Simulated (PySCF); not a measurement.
Species: tetrahydrofurfuryl alcohol, C5H10O2.
Numbering: `[OH:1][CH2:2][C@@H:3]1[CH2:4][CH2:5][CH2:6][O:7]1` (hydrogens: H8 on O1; H9, H10 on C2; H11 on C3; H12, H13 on C4; H14, H15 on C5; H16, H17 on C6)

All values: PBE0/def2-SVPD (PySCF, non-relativistic), on one gas-phase PBE0-D3(BJ)/def2-SVP geometry that isn't relaxed in the solvent. The solvent is an IEF-PCM continuum (Bondi radii, 1.10 Å for H, scaled by 1.2). Specific hydrogen bonds and non-electrostatic terms are outside this model.

Gas phase at PBE0/def2-SVPD: HOMO -7.33 eV, LUMO 0.57 eV, dipole 3.09 D.

What does the continuum do to the energy, the frontier levels and the dipole at PBE0/def2-SVPD in chloroform?

```json
{"solvent": "chloroform", "ε": "4.711", "E(solvent) − E(gas) (kcal/mol)": "-4.03", "polarisation term (kcal/mol)": "-4.46", "distortion of the solute (kcal/mol)": "0.43", "HOMO (eV)": "-7.29", "LUMO (eV)": "0.75", "dipole (D)": "3.69"}
```

The first energy column is the sum of the next two and covers electrostatics alone. The atom shares or the degeneracy of the LUMO differ from the gas phase in chloroform, so that column needn't follow one orbital.

Which radius a makes the point-dipole formula ΔE = −[(ε − 1)/(2ε + 1)]·μ²/a³ give the value in chloroform, with the gas-phase dipole?

μ = 1.217 au and |ΔE| = 0.00643 Eh give a = 2.30 Å; the farthest nucleus lies 2.84 Å from the centroid of the nuclei, so such a sphere wouldn't even hold the nuclei. The formula assumes a rigid point dipole at the centre of a sphere.

How does the static polarisability (PBE0/def2-SVPD, frozen core, with the continuum's full static response) change?

```tsv
medium	isotropic (au)	principal values (au)	⟨r²⟩ of the electrons (bohr²)
gas	67.1	60.0, 66.5, 74.8	799.5
chloroform	82.1	75.5, 81.7, 89.0	799.6
```

The isotropic value in chloroform is 1.22 times the gas-phase one; no cavity-field correction is applied. ⟨r²⟩ is taken about the centre of nuclear charge.

The run took 39 s wall on AMD EPYC 7R43, one thread, no GPU, on a shared host, and the process peaked at 1.1 GiB of memory. This is the whole response run at PBE0/def2-SVPD in chloroform, SCF included.
